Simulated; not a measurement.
Harmonic frequencies (cm⁻¹) at PBE0-D4/def2-TZVP from the program: 63, 99, 212, 233, 345, 406, 467, 729, 786, 882, 958, 1030, 1041, 1079, 1110, 1211, 1240, 1265, 1313, 1379, 1432, 1467, 1502, 2542, 2653, 2706, 3045, 3080, 3108, 3139.

Each molecule was computed in one conformer, which needn't be the lowest.

Q: Which molecule is it?
A. `CCB(O)S`
B. `BOCCS`
C. `CSB(C)O`
D. `CCC1=NC1`

A: B.

Wall-clock times of runs on species here: PBE0-D4/def2-TZVP vibrational analysis (4 runs), 2.1 to 3.2 min each. They ran on 4 threads of Arm Neoverse V1 or Intel Xeon 6975P-C (where recorded). Some shared hosts; development build.
